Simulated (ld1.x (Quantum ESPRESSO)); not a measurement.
# An all-electron radial function and its pseudo partner (Am)

Columns: radius, all-electron u(r) and pseudo u(r) of the 6s shell (level -51.07 eV) of americium in the configuration [Xe] 4f14 5d10 5f7 6s2 6p6 6d0 7s2 7p0; LDA (PZ), scalar-relativistic, PAW scheme, ld1.x (Quantum ESPRESSO) 7.5.

| r (bohr) | all-electron | pseudo |
| --- | --- | --- |
| 0.180 | -0.1956 | -0.4060 |
| 0.360 | 0.1189 | -0.7684 |
| 0.540 | 0.5594 | -1.0512 |
| 0.720 | 0.0404 | -1.2314 |
| 0.900 | -0.5801 | -1.3027 |
| 1.080 | -0.9344 | -1.2749 |
| 1.260 | -1.0317 | -1.1708 |
| 1.440 | -0.9713 | -1.0197 |
| 1.620 | -0.8389 | -0.8512 |
| 1.800 | -0.6872 | -0.6884 |
| 1.980 | -0.5437 | -0.5437 |
| 2.160 | -0.4200 | -0.4200 |
| 2.340 | -0.3189 | -0.3189 |
| 2.520 | -0.2391 | -0.2391 |
| 2.700 | -0.1775 | -0.1775 |
| 2.880 | -0.1308 | -0.1308 |
| 3.060 | -0.0959 | -0.0959 |
| 3.240 | -0.0699 | -0.0699 |
| 3.420 | -0.0508 | -0.0508 |
| 3.600 | -0.0368 | -0.0368 |
| 3.780 | -0.0266 | -0.0266 |
| 3.960 | -0.0192 | -0.0192 |
| 4.140 | -0.0138 | -0.0138 |
| 4.320 | -0.0099 | -0.0099 |
| 4.500 | -0.0071 | -0.0071 |
| 4.680 | -0.0051 | -0.0051 |

Q: How many radial nodes do the two functions have?

A: The all-electron 6s function has n − l − 1 = 5 (the table is too coarse to show those close to the nucleus); the pseudo-wave has 0, since the states of the same l below it are removed with the core.

Q: At about which radius was the pseudo-wave matched?

A: 1.95 bohr, where the columns begin to agree (steps of 0.18 bohr).

Q: Is the pseudo-wave norm-conserving?

A: No, it belongs to a PAW set: the norm inside the radius is not constrained, and the difference is carried by the augmentation charge.

The calculation behind this took 2.3 s on one thread (processor not recorded).
